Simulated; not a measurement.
Basis sets compared for WCp(NO)2(OMe) (C6H8N2O3W). The state is a singlet with charge 0. Geometry PBE-D4/def2-SVP. The program on 2 threads of AMD EPYC 7R13 on a shared host and a share (18 GiB) of an NVIDIA H100 80GB HBM3; times are rough, and most runs start from earlier orbitals.

```xyz
20

W     0.717   -0.053   -0.074
C    -1.557   -0.833   -0.329
C    -0.709   -1.464   -1.312
C    -0.234   -0.451   -2.200
C    -0.785    0.812   -1.771
C    -1.597    0.561   -0.626
H    -2.090   -1.339    0.486
H    -0.484   -2.535   -1.376
H     0.417   -0.608   -3.070
H    -0.610    1.787   -2.240
H    -2.115    1.327   -0.036
N     2.367    0.348   -0.806
O     3.334    0.497   -1.482
N     1.416   -1.490    0.842
O     1.746   -2.546    1.279
O     0.541    1.374    1.285
C     0.023    1.186    2.573
H    -1.025    0.789    2.570
H     0.004    2.160    3.113
H     0.643    0.477    3.173
```

In the def2 sets W takes a core potential; there is no spin–orbit coupling. Single mean-field runs in def2-TZVP are fitted with def2-universal-jkfit. The restricted singlet is unstable towards broken spin symmetry in Hartree–Fock (as tested in another run); at PBE-D4/def2-SVP, PBE0-D4/def2-SVP, PBE0-D4/def2-TZVP this wasn't settled.

| level | functions | energy (Eh) | HOMO (eV) | LUMO (eV) | wall time |
| --- | --- | --- | --- | --- | --- |
| PBE-D4/def2-SVP | 226 | -634.7490 | -4.71 | -3.52 | 1.7 s |
| PBE0-D4/def2-SVP | 226 | -634.6581 | -6.00 | -2.74 | 2.1 s |

Task: Estimate the rows for PBE-D4/def2-TZVP (with forces), PBE0-D4/def2-TZVP.

Result: 
```
                         level  functions  energy (Eh)  HOMO (eV)  LUMO (eV)  wall time
PBE-D4/def2-TZVP (with forces)        429    -635.4073      -4.79      -3.57      3.5 s
             PBE0-D4/def2-TZVP        429    -635.3181      -6.00      -2.72      3.1 s
```
